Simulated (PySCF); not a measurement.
C$_{2}$H$_{5}$GaO (SMILES C=[CH][GaH][OH]), singlet, geometry from GFN2-xTB (such geometries of metal compounds can be far from the true shape), atoms displaced at random by about 0.03 Å a coordinate.

PySCF was given this input:
```python
from pyscf import gto, scf, dft

mol = gto.M(
    atom='''
Ga   -0.51795979    0.33055016    0.10913938
H    -2.00062417    0.76918306    0.04655463
C     0.26453926   -1.17265301   -1.04870571
C     1.53304482   -1.51344207   -0.91284385
H    -0.34092063   -1.68054487   -1.79782880
H     2.02148904   -2.26114685   -1.54050216
H     2.18671758   -0.99826033   -0.14010756
O     0.29325213    1.19920839    1.30207027
H     1.00329732    1.46551927    1.86039462
''',
    basis='sto-3g',
    verbose=4,
)

mf = dft.RKS(mol)
mf.xc = 'b3lyp'
mf.kernel()
g = mf.nuc_grad_method()
grad = g.kernel()
```

Problem. What does this run give for the HOMO-LUMO gap, Mulliken (on the basis functions themselves) charges in atom order, dipole moment, number of basis functions, nuclear repulsion energy, HOMO energy?

Solution. 
The HOMO-LUMO gap comes out as 2.55 eV and the Mulliken (on the basis functions themselves) charges in atom order is Ga1 0.36, H2 -0.08, C3 -0.18, C4 -0.16, H5 0.07, H6 0.07, H7 0.05, O8 -0.38, H9 0.26. The dipole moment is 2.08 D and the number of basis functions comes out as 38. The nuclear repulsion energy comes out as 247.8753 Eh and the HOMO energy is -1.33 eV. The minimal STO-3G basis puts the highest occupied levels of this gallium compound far too high, so the HOMO energy and the gap are no guide to the real molecule.
